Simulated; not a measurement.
C2H9FNOScSi (`C[N](C)[Sc]([F])[O][SiH3]`). The species carries charge 0 and has multiplicity 1. Correlated methods include outer-core shells of Sc, which these sets cover unevenly. Scalar relativity is left out up to krypton.

```csv
atom,x (Å),y (Å),z (Å)
C1,1.8528,1.4129,-1.3622
N2,0.8730,0.7604,-0.5268
C3,0.6517,1.4753,0.7073
Sc4,-0.0480,-0.9066,-1.0191
F5,0.3835,-1.6689,-2.6598
O6,-1.3062,-1.5997,0.2294
Si7,-2.3790,-2.1813,1.3037
H8,1.5428,2.4334,-1.6326
H9,2.8277,1.4947,-0.8588
H10,2.0069,0.8571,-2.2924
H11,1.5747,1.5601,1.3001
H12,-0.0932,0.9658,1.3261
H13,0.2900,2.4985,0.5261
H14,-2.4462,-1.3005,2.5048
H15,-1.9898,-3.5479,1.7511
H16,-3.7405,-2.2533,0.7032
```

**Question.** Give the diagnostics of a CCSD(T)/def2-TZVPP run (frozen core, the Gaussian-basis code of the program). (Estimate.)

**Answer.** The program gave: T1 = 0.0151, largest single amplitude 0.040, largest double 0.024, (T) share of the correlation energy 3.6 %, 11 CCSD cycles. The RHF solution is stable towards an unrestricted one. T1 lies under the customary mark of 0.02 for closed shells.
